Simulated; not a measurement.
All-electron atom: Pm in [Xe] 4f5 6s2 (the NIST ground configuration). Method: Dirac Kohn-Sham, PBE, spin-unpolarised, spherical densities, finite nucleus; open shells fill j = l - 1/2 first; Fermi nuclear charge, rms radius 4.962 fm; computed with a radial shooting solver on a logarithmic mesh with Libxc functionals.

Unscreened Slater integrals over Kohn-Sham orbitals (cm^-1). Large and small components are both included. Empty in this configuration: 4f7/2.

| integral | value |
|---|---|
| F0(4f5/2,4f5/2) | 198230 |
| F2(4f5/2,4f5/2) | 89960 |
| F4(4f5/2,4f5/2) | 55680 |
| F0(4f5/2,6s1/2) | 58712 |
| G3(4f5/2,6s1/2) | 2435.2 |
| F0(4f5/2,5p3/2) | 134220 |
| F2(4f5/2,5p3/2) | 48385 |
| G2(4f5/2,5p3/2) | 28509 |
| G4(4f5/2,5p3/2) | 21216 |
| F0(4f5/2,5p1/2) | 140180 |
| G2(4f5/2,5p1/2) | 32021 |
| F0(4f5/2,4f7/2) | 196410 |
| F2(4f5/2,4f7/2) | 88982 |
| F4(4f5/2,4f7/2) | 55049 |
| G2(4f5/2,4f7/2) | 88833 |
| G4(4f5/2,4f7/2) | 54961 |
| G6(4f5/2,4f7/2) | 39331 |
| F0(6s1/2,6s1/2) | 45211 |
| F0(6s1/2,5p3/2) | 56732 |
| G1(6s1/2,5p3/2) | 4109.8 |
| F0(6s1/2,5p1/2) | 57026 |
| G1(6s1/2,5p1/2) | 3434.4 |
| F0(6s1/2,4f7/2) | 58626 |
| G3(6s1/2,4f7/2) | 2552.9 |
| F0(5p3/2,5p3/2) | 114660 |
| F2(5p3/2,5p3/2) | 61526 |
| F0(5p3/2,5p1/2) | 117800 |
| G2(5p3/2,5p1/2) | 62715 |
| F0(5p3/2,4f7/2) | 133550 |
| F2(5p3/2,4f7/2) | 48546 |
| G2(5p3/2,4f7/2) | 28987 |
| G4(5p3/2,4f7/2) | 21500 |
| F0(5p1/2,5p1/2) | 121290 |
| F0(5p1/2,4f7/2) | 139440 |
| G4(5p1/2,4f7/2) | 23929 |
| F0(4f7/2,4f7/2) | 194620 |
| F2(4f7/2,4f7/2) | 88032 |
| F4(4f7/2,4f7/2) | 54438 |
| F6(4f7/2,4f7/2) | 38950 |

The run behind this took 0.18 s on one thread (processor not recorded).
